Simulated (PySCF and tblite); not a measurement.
Values are calculated unless marked as measured or tabulated.
System: GaMe2(k2-BH4), with the starting minimum (Å):

```
 1 Ga    0.159   -0.135    0.112
 2 C    -0.334   -0.603    1.946
 3 H    -0.377   -1.696    2.068
 4 H    -1.313   -0.180    2.211
 5 H     0.417   -0.222    2.656
 6 C     1.735   -0.585   -0.958
 7 H     1.673   -0.134   -1.958
 8 H     1.826   -1.676   -1.069
 9 H     2.652   -0.225   -0.465
10 B    -1.326    1.124   -0.941
11 H    -2.341    1.461   -0.373
12 H    -1.119    1.471   -2.081
13 H    -1.309   -0.165   -0.936
14 H    -0.342    1.563   -0.234
```

For the exchange of bridging H13 and terminal H11: electronic barrier 8.92 kcal/mol, zero-point change -0.15 kcal/mol, thermal and entropy terms at 250 K a further -0.33 kcal/mol (symmetry numbers apart). The minimum is C2v, the saddle Cs. The path came from a restrained scan, a climbing-image band and a saddle search at GFN2-xTB; energies are B3LYP/pcSseg-1 + D3(BJ)//PBE0-D3(BJ)/def2-SVP, thermal terms GFN2-xTB. Rate constants are transition-state-theory values, counting equivalent paths, without tunnelling. Run with tblite and PySCF.

How many equivalent paths lead out of the minimum?

4: the symmetry number of the minimum is 2, that of the saddle displaced along its mode 1, and the displaced saddle is chiral while the minimum is not, which doubles the count.

Work out the rate at 250 K.

ΔG‡ = 8.44 kcal/mol; k_B T/h = 5.2×10¹² s⁻¹; exp(−ΔG‡/RT) = 4.2×10⁻⁸; times 4 gives k = 8.8×10⁵ s⁻¹. Wigner's tunnelling factor for the 180i cm⁻¹ mode would be 1.04.

Spin–orbit effects of heavy atoms on shieldings are missing.

Time and hardware: the calculation behind this (14 atoms in its input) took 5.5 min of wall time on one thread of Arm Neoverse V1, with a peak memory of 0.71 GiB. The host was shared with other jobs.
